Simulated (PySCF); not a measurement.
# Level dependence for `[Ag][Cd]`, AgCd

Cartesian coordinates in Å; atom numbers follow the order of the lines, from 1:
```xyz
2

Ag    1.3867   -0.0301   -0.0041
Cd   -1.3865   -0.0037   -0.0125
```

Spin multiplicity 2.

Two-component X2C with spin–orbit coupling, PySCF, PBE0-D3(BJ)/def2-SVP geometry. At PBE0/pcH-1 (dyall-v2z on Ag, dyall-v2z on Cd), spin–orbit X2C: g(iso) = 1.9750; A(iso) of 111Cd (atom 2), MHz = -1994.4.

Problem. How do these values move with B3LYP/pcH-1 (dyall-v2z on Ag, dyall-v2z on Cd), spin–orbit X2C; BHandHLYP/pcH-1 (dyall-v2z on Ag, dyall-v2z on Cd), spin–orbit X2C; BP86/pcH-1 (dyall-v2z on Ag, dyall-v2z on Cd), spin–orbit X2C; PBE/pcH-1 (dyall-v2z on Ag, dyall-v2z on Cd), spin–orbit X2C; PBE0/pcH-2 (dyall-v3z on Ag, dyall-v3z on Cd), spin–orbit X2C?

Solution. 
```
                                                             level  g(iso)  A(iso) of 111Cd (atom 2), MHz  basis functions
    B3LYP/pcH-1 (dyall-v2z on Ag, dyall-v2z on Cd), spin–orbit X2C  1.9745                        -2043.1              254
BHandHLYP/pcH-1 (dyall-v2z on Ag, dyall-v2z on Cd), spin–orbit X2C  1.9747                        -1868.8              254
     BP86/pcH-1 (dyall-v2z on Ag, dyall-v2z on Cd), spin–orbit X2C  1.9741                        -2164.1              254
      PBE/pcH-1 (dyall-v2z on Ag, dyall-v2z on Cd), spin–orbit X2C  1.9736                        -2163.5              254
     PBE0/pcH-2 (dyall-v3z on Ag, dyall-v3z on Cd), spin–orbit X2C  1.9749                        -2042.3              384
```

g(iso): from 1.9736 (PBE/pcH-1 (dyall-v2z on Ag, dyall-v2z on Cd), spin–orbit X2C) to 1.9750 (PBE0/pcH-1 (dyall-v2z on Ag, dyall-v2z on Cd), spin–orbit X2C). A(iso) of 111Cd (atom 2), MHz: from -2164.1 (BP86/pcH-1 (dyall-v2z on Ag, dyall-v2z on Cd), spin–orbit X2C) to -1868.8 (BHandHLYP/pcH-1 (dyall-v2z on Ag, dyall-v2z on Cd), spin–orbit X2C).

Cost: 6 timed runs behind this (inputs of 2 atoms) took 42 s to 4.6 min of wall time each (median 1.8 min), on one thread of various Arm Neoverse and Intel Xeon processors. The hosts were shared with other jobs, which can slow a run.
